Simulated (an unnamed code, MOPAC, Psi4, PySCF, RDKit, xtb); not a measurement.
Complex: AsH3 (SMILES [AsH3]) (first 4 atoms) with H4OSi (SMILES O[SiH3]); geometry from B3LYP-D3(BJ)/def2-TZVP, rigid monomers moved along the line of their centres of mass till As1···H7 is 4.65 Å.
(charge 0, multiplicity 1):
```xyz
10

As    -0.371    -0.127    -0.245
H     -1.827    -0.187    -0.675
H      0.150    -0.509    -1.620
H     -0.257     1.365    -0.515
O      1.286    -1.527     4.927
Si     1.163    -0.269     5.983
H      1.027    -1.359     4.011
H      2.048     0.863     5.605
H      1.568    -0.792     7.304
H     -0.225     0.255     6.060
```

```
level                                                 interaction energy (kcal/mol)  minus MP2/CBS(def2-SVPD, def2-TZVPPD) + ΔCCSD(T)/def2-SVPD  cost
----------------------------------------------------  -----------------------------  ----------------------------------------------------------  ----
UFF                                                                           -0.16                                                        0.36     -
AM1                                                                           -0.16                                                        0.36     -
PM3                                                                            0.04                                                        0.56     -
PM6                                                                           -0.23                                                        0.29     -
PM7                                                                           -0.41                                                        0.11     -
GFN1-xTB                                                                      -0.10                                                        0.42     -
GFN2-xTB                                                                      -0.52                                                        0.00     -
HF/STO-3G (no counterpoise)                                                   -0.31                                                        0.21     -
HF/3-21G (no counterpoise)                                                    -0.63                                                       -0.11     -
HF/6-31G* (no counterpoise)                                                   -0.56                                                       -0.04     -
HF/def2-SVPD                                                                  -0.49                                                        0.03     -
HF/def2-TZVPPD                                                                -0.47                                                        0.05     -
PBE/def2-TZVPPD                                                               -0.44                                                        0.07    ×1
PBE-D3(BJ)/def2-TZVPPD                                                        -0.59                                                       -0.07    ×1
PBE-D4/def2-TZVPPD                                                            -0.60                                                       -0.08    ×1
BP86/6-31G* (no counterpoise)                                                 -0.46                                                        0.05     -
r2SCAN/def2-TZVPPD                                                            -0.43                                                        0.09    ×2
r2SCAN-D4/def2-TZVPPD                                                         -0.53                                                       -0.01    ×2
B3LYP/3-21G (no counterpoise)                                                 -0.64                                                       -0.12     -
B3LYP/6-31G*                                                                  -0.48                                                        0.04     -
B3LYP/LANL2DZ (no counterpoise)                                               -0.64                                                       -0.12     -
B3LYP/def2-TZVPPD                                                             -0.34                                                        0.18    ×1
B3LYP-D3(BJ)/def2-TZVPPD                                                      -0.53                                                       -0.01    ×1
B3LYP-D4/def2-TZVPPD                                                          -0.54                                                       -0.02    ×1
PBE0/def2-TZVPPD                                                              -0.45                                                        0.07    ×1
PBE0-D3(BJ)/def2-TZVPPD                                                       -0.60                                                       -0.08    ×1
PBE0-D4/def2-TZVPPD                                                           -0.60                                                       -0.08    ×1
M06-2X/6-31G* (no counterpoise)                                               -0.63                                                       -0.11     -
wB97X-V/def2-TZVPPD                                                           -0.54                                                       -0.02    ×3
wB97M-V/def2-TZVPPD                                                           -0.52                                                        0.00    ×4
MP2/6-31G*                                                                    -0.66                                                       -0.14     -
MP2/6-31G* (no counterpoise)                                                  -0.69                                                       -0.17     -
MP2/def2-SVPD                                                                 -0.55                                                       -0.03     -
MP2/CBS(def2-SVPD, def2-TZVPPD)                                               -0.54                                                       -0.02     -
SCS-MP2/def2-SVPD                                                             -0.51                                                        0.01     -
SCS-MP2/def2-TZVPPD                                                           -0.50                                                        0.02     -
CCSD/def2-SVPD                                                                -0.51                                                        0.01     -
CCSD(T)/def2-SVPD                                                             -0.53                                                       -0.01    ×4
MP2/CBS(def2-SVPD, def2-TZVPPD) + ΔCCSD(T)/def2-SVPD                          -0.52                                                        0.00    ×5
SAPT0/aug-cc-pVDZ                                                             -0.60                                                       -0.09     -
```

 The comparison column counts from a level with limits of its own.

The rows run from -0.69 (MP2/6-31G* (no counterpoise)) to 0.04 kcal/mol (PM3). In def2-SVPD the value moves HF -0.49, MP2 -0.55, CCSD -0.51, CCSD(T) -0.53, a shift of -0.04 from HF to CCSD(T). The dispersion term adds -0.14 in PBE-D3(BJ), -0.15 in PBE-D4, -0.11 in r2SCAN-D4. The 6 functionals in def2-TZVPPD without D3 or D4 span 0.20, from wB97X-V to B3LYP.

Interaction energies are E(AB) − E(A) − E(B) at the monomers' geometry in the complex; basis-set methods are counterpoise corrected. Rows marked so take none. RDKit's UFF carries no charges.

Frozen-core correlation. Filled d and f shells under p-block atoms count as core. CBS: X⁻³ extrapolation of the correlation energy, Hartree–Fock from the larger set. Rows in 3-21G, 6-31G*, LANL2DZ, STO-3G carry no dispersion term and start afresh at each structure (6-31G* with six Cartesian d functions); the Pople sets are all-electron and without relativity. MP2/6-31G* freezes PySCF's default core, which leaves 3d correlated. LANL2DZ brings its own core potentials from Na on. The state reached by AM1, PM3, PM6, PM7 isn't checked; PM7 holds dispersion and hydrogen-bond terms.

Codes used: unnamed code (Gaussian basis) for Hartree–Fock, density functionals and correlated methods; MOPAC for AM1, PM3, PM6, PM7 (differences of heats of formation); Psi4 for SAPT; PySCF for 3-21G rows, 6-31G* rows, LANL2DZ rows, STO-3G rows, the dispersion terms; RDKit for the force fields; xtb for the GFN methods.

Costs are rough ratios of core time to PBE/def2-TZVPPD (about 9 s over the structures, on one shared machine); a dash marks a level with no comparable run of its own.

The unnamed code is a first-principles code.
